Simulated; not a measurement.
All-electron atom: Mc in [Rn] 5f14 6d9.5 7s2 7p3 7d0.5 (fractional occupations, a model configuration).

All-electron calculation, Dirac Kohn-Sham, PBE, spin-unpolarised, spherical densities, finite nucleus; open shells fill j = l - 1/2 first; Fermi nuclear charge, rms radius 6.1 fm (estimated from 0.836 A^(1/3) + 0.57 fm). Program: a radial shooting solver on a logarithmic mesh with Libxc functionals.

Energy parts (eV):
part                       energy
total                 -1387226.29
kinetic                2045205.41
electron-nucleus      -3901058.05
Hartree                 488843.90
exchange-correlation    -20217.55

Orbitals (lengths in bohr, moments of r in powers of bohr; r(90%) holds 90 % of the orbital's charge):
orbital  occ.  eigenvalue (eV)  r(90%)       <r>    <1/r>  small-component weight
1s1/2       2        -205895.5  0.0179  0.009320    199.5                2.20e-01
2s1/2       2        -42401.96  0.0620   0.03817    54.06                5.49e-02
2p1/2       2        -41459.84  0.0519   0.02928    55.28                5.58e-02
2p3/2       4        -28811.45  0.0706   0.04324    29.69                4.11e-02
3s1/2       2        -11438.28   0.152    0.1017    18.75                1.93e-02
3p1/2       2        -10947.16   0.144   0.09357    18.94                1.95e-02
3p3/2       4        -7874.725   0.178    0.1185    12.14                1.51e-02
3d3/2       4        -7076.793   0.157    0.1008    12.04                1.50e-02
3d5/2       6        -6570.951   0.166    0.1074    11.10                1.41e-02
4s1/2       2        -3316.619   0.314    0.2183    7.931                7.58e-03
4p1/2       2        -3069.073   0.310    0.2133    7.899                7.54e-03
4p3/2       4        -2185.948   0.372    0.2583    5.597                5.85e-03
4d3/2       4        -1795.396   0.368    0.2494    5.429                5.61e-03
4d5/2       6        -1657.234   0.384    0.2611    5.090                5.28e-03
4f5/2       6        -1145.817   0.365    0.2401    4.881                4.92e-03
4f7/2       8        -1104.809   0.372    0.2455    4.755                4.78e-03
5s1/2       2        -888.4363   0.605    0.4301    3.665                2.92e-03
5p1/2       2        -775.1491   0.617    0.4353    3.577                2.82e-03
5p3/2       4        -517.4896   0.739    0.5223    2.686                2.13e-03
5d3/2       4        -351.0612   0.789    0.5488    2.487                1.88e-03
5d5/2       6        -315.3097   0.825    0.5740    2.347                1.75e-03
6s1/2       2        -176.9907    1.21    0.8647    1.653                9.11e-04
6p1/2       2        -134.3178    1.29    0.9142    1.548                8.16e-04
5f5/2       6        -117.2462   0.972    0.6500    1.997                1.32e-03
5f7/2       8        -109.3082   0.995    0.6652    1.945                1.27e-03
6p3/2       4         -76.7578    1.61     1.135    1.166                5.43e-04
6d3/2       4         -26.6988    2.08     1.412   0.9231                3.48e-04
6d5/2     5.5         -21.7065    2.24     1.512   0.8568                3.04e-04
7s1/2       2         -20.1617    2.95     2.049   0.6364                1.67e-04
7p1/2       2         -10.4044    3.62     2.451   0.5265                1.13e-04
7p3/2       1          -4.7693    5.18     3.444   0.3645                5.30e-05
7d3/2     0.5          -0.4365    19.9     13.10  0.09343                1.92e-06
7d5/2       0          -0.4244    20.2     13.48  0.08934                1.69e-06

The highest occupied level is 7d3/2 at -0.437 eV. The density falls to 0.001 e/bohr^3 at r = 4.57 bohr.

Time and hardware: the calculation behind this took 0.36 s (wall time) on one thread (processor not recorded).
